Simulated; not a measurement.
The numbers below are computed, except where a source is named.
Fr2+, 85 electrons, occupied as [Xe] 4f14 5d10 6s1.75 6p5 6d0.25 (fractional occupations, a model configuration). Code: a radial shooting solver on a logarithmic mesh with Libxc functionals. Model: scalar-relativistic Kohn-Sham, SCAN, spin-polarised, spherical densities, finite nucleus; open shells are filled with parallel spins first (spin-orbit coupling, left out, can overturn this in heavy ions); meta-GGA in the generalised Kohn-Sham scheme; Fermi nuclear charge, rms radius 5.6951 fm.

Unscreened Slater integrals over Kohn-Sham orbitals (cm^-1). They are taken over the spin-up orbitals.

| integral | value |
|---|---|
| F0(6d,6d) | 61258 |
| F2(6d,6d) | 32587 |
| F4(6d,6d) | 21755 |
| F0(6d,6p) | 71556 |
| F2(6d,6p) | 33385 |
| G1(6d,6p) | 35017 |
| G3(6d,6p) | 22090 |
| F0(6d,6s) | 74446 |
| G2(6d,6s) | 16956 |
| F0(6d,5d) | 78889 |
| F2(6d,5d) | 16660 |
| F4(6d,5d) | 7068.5 |
| G0(6d,5d) | 3284.4 |
| G2(6d,5d) | 4226.3 |
| G4(6d,5d) | 3556.8 |
| F0(6p,6p) | 92974 |
| F2(6p,6p) | 51017 |
| F0(6p,6s) | 101160 |
| G1(6p,6s) | 63981 |
| F0(6p,5d) | 113440 |
| F2(6p,5d) | 37437 |
| G1(6p,5d) | 12381 |
| G3(6p,5d) | 11328 |
| F0(6s,6s) | 113200 |
| F0(6s,5d) | 133630 |
| G2(6s,5d) | 24623 |
| F0(5d,5d) | 191380 |
| F2(5d,5d) | 101140 |
| F4(5d,5d) | 68384 |

Derived for the open shells (J is the average intra-shell exchange parameter used in DFT+U). 6p: J = F2/5 = 10200 cm^-1. 6d: Racah B = F2/49 - 5 F4/441 = 418.4 cm^-1, C = 35 F4/441 = 1727 cm^-1, C/B = 4.13, F4/F2 = 0.668, J = (F2 + F4)/14 = 3882 cm^-1.

Timing: the run behind this took 0.56 s of wall time on one thread (processor not recorded).
